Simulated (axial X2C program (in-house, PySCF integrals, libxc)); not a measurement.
**How long does NhF take?**

A bond scan computed with an in-house relativistic program for diatomic molecules. Basis: Nh dyall-cv3z [14s16p11d8f1g], F dyall-av3z [7s6p3d2f] (cores contracted in-house).

Input file and command:
```json
{"zs": [113, 9], "q": 0, "bas": ["dyall-cv3z", "dyall-av3z"], "levels": ["PBE0", "HF", "BP86"], "cc": true, "r0": 2.0, "thr": -2.0, "nmax": 110, "npts": 10, "nst": 2, "ntry": 8}
```
```bash
python so2c.py task.json out
```

Keys: zs atomic numbers; q charge; bas basis sets; levels methods; cc coupled cluster on or off; r0 starting distance in Å; thr threshold in hartree for freezing inner shells (an s shell follows its p shell); nmax most natural virtual spinors; npts points on the curve; nst determinants followed; ntry starts of the search. HF also brings MP2.

Hardware: 1 thread of Intel(R) Xeon(R) Processor @ 2.30GHz, with other jobs on the host.

Wall time of one point of each curve, integrals apart:

```
Hamiltonian                                 level  points  seconds a point
  spin-free                                  PBE0      10             0.62
  spin-free                                    HF      10             0.35
  spin-free  CCSD(T) (20 electrons, 110 virtuals)       6               35
  spin-free                                  BP86      10             0.43
         2c                                  PBE0      10             0.82
         2c                                    HF      10             0.66
         2c  CCSD(T) (20 electrons, 110 virtuals)       7               39
         2c                                  BP86      10             0.45
```

The rest:

Search with its distance optimisation 54 s, atoms 39 s, whole task 610 s. Coupled cluster runs on the points near the minimum only. The program drops outer points, and coupled cluster, when its time limit (not in the input) nears; MP2, further determinants and curves that did not converge are not in the table.
